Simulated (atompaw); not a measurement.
## zirconium PAW (atompaw): all-electron and pseudo phase curves

```json
{
  "Element": "Zr (Z = 40)",
  "Generator": "atompaw 4.2.0.5",
  "Type": "PAW",
  "Functional": "PBEsol",
  "Relativity": "non-relativistic",
  "Frozen core": "[Ar] 3d10",
  "Valence charge": "12",
  "Reference configuration": "4s2 4p6 4d2 5s2 5p0",
  "Partial waves": "4s (bound): rc 1.65 bohr; 5s (bound): rc 1.85 bohr; 4p (bound): rc 2.00 bohr; 5p (bound, empty): rc 2.35 bohr; 4d (bound): rc 2.35 bohr; 4d channel at 0.9 Ry: rc 2.35 bohr",
  "Local potential": "troulliermartins scheme with l = 3 at 0 Ry, radius 2.30 bohr",
  "Core correction": "smooth core density matched at 1.90 bohr",
  "Augmentation charge": "besselshape compensation charge, radius 2.25 bohr; PAW radius 2.35 bohr; waves and projectors: custom rrkj gramschmidtortho"
}
```

The phase is arctan(r·u′/u) with u = r·R(r), unwrapped; energies in Ry, scanned from -6 to 5 Ry. A pole is an energy at which the radial function vanishes at the test radius. The pseudo phase is shifted by a multiple of π to meet the all-electron one at the reference energy, and phase errors are pseudo minus all-electron; the curves can meet again beyond the range given. Levels narrower than the energy grid can be missing from the lists of poles.

```csv
channel,radius (bohr),reference energy (Ry),"poles, all-electron","poles, pseudo",unbroken range about the reference energy with phases within 0.05 rad,phase error 1 Ry above the reference energy (rad)
s,2.35,-0.32,-3.63,-3.63,the whole range,+0.003
p,2.35,-0.11,-2.00,-2.00,below 1.6,+0.004
d,2.35,-0.29,0.78,"0.78, 3.82",below 3.5,+0.000
```

Phases in the d channel:

| E (Ry) | all-electron | pseudo |
| --- | --- | --- |
| -6.00 | 1.391 | 1.392 |
| -5.52 | 1.383 | 1.383 |
| -5.04 | 1.373 | 1.374 |
| -4.56 | 1.361 | 1.362 |
| -4.08 | 1.347 | 1.348 |
| -3.60 | 1.330 | 1.331 |
| -3.12 | 1.307 | 1.308 |
| -2.64 | 1.276 | 1.277 |
| -2.16 | 1.231 | 1.232 |
| -1.68 | 1.156 | 1.157 |
| -1.20 | 1.000 | 1.001 |
| -0.72 | 0.510 | 0.510 |
| -0.24 | -0.840 | -0.840 |
| 0.24 | -1.381 | -1.381 |
| 0.72 | -1.556 | -1.556 |
| 1.20 | -1.651 | -1.651 |
| 1.68 | -1.723 | -1.723 |
| 2.16 | -1.796 | -1.794 |
| 2.64 | -1.886 | -1.880 |
| 3.12 | -2.025 | -2.007 |
| 3.60 | -2.299 | -2.238 |
| 4.08 | -2.944 | -5.854 |
| 4.56 | -3.804 | -6.655 |

Timing: the atompaw run behind this took 0.62 s on one thread (processor not recorded).
